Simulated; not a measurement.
Computed with an electronic-structure code on PBE0-D4/def2-TZVP structures; ΔE is electronic, products minus reactants. CCSD(T)/CBS adds triple-zeta CCSD(T) − MP2 to the extrapolated MP2 energy (def2 sets, frozen cores). This one scheme is used for every species. DFT in def2-TZVPP. B3LYP here is the variant with VWN-RPA as its local correlation; programs differ in this. Each species was taken in one conformer, which may not be the lowest.

`OB(O)O[SiH3]` + `OB(Cl)CF` → `FCB(Cl)O[SiH3]` + `OB(O)O`  (ligand exchange at the Si–O bond)

```csv
level,ΔE (kJ/mol),difference from CCSD(T)/CBS
PBE-D4,-9.5,1.6
r2SCAN-D4,-9.5,1.6
PBE0-D4,-10.1,1.0
B3LYP-D4,-11.0,0.1
ωB97X-V,-9.5,1.6
ωB97M-V,-9.6,1.5
B2PLYP,-9.8,1.3
PBE,-8.4,2.7
r2SCAN,-9.2,1.9
PBE0,-9.1,2.0
B3LYP,-9.1,2.0
HF/def2-TZVPP,-10.9,0.2
MP2/def2-TZVPP,-11.0,0.1
SCS-MP2/def2-TZVPP,-10.5,0.6
CCSD/def2-TZVPP,-9.9,1.2
CCSD(T)/def2-TZVPP,-10.0,1.1
HF/def2-QZVPP,-10.9,0.2
MP2/def2-QZVPP,-11.6,-0.5
SCS-MP2/def2-QZVPP,-11.1,0.0
HF/CBS(def2),-10.9,0.2
MP2/CBS(def2),-12.1,-1.0
CCSD/CBS(def2),-11.0,0.1
CCSD(T)/CBS,-11.1,0
```

Largest T1 diagnostic among the species: 0.012.

CCSD(T)/CBS has its own doubt, a few kJ/mol and more with outer-core shells, so smaller differences from it don't rank the levels.

Wall times of runs on species here (7 to 11 atoms): PBE-D4/def2-TZVPP single point (4 runs), 1.2 to 2.5 s each on 2 to 4 threads; CCSD(T)/def2-TZVPP single point (4 runs), 3.5 s to 3.9 min each on 2 to 4 threads, plus one NVIDIA H100 GPU for one of the runs. They ran on various AMD EPYC and Arm Neoverse processors. The hosts and some GPUs were shared, so the times are rough. The program was a development build.
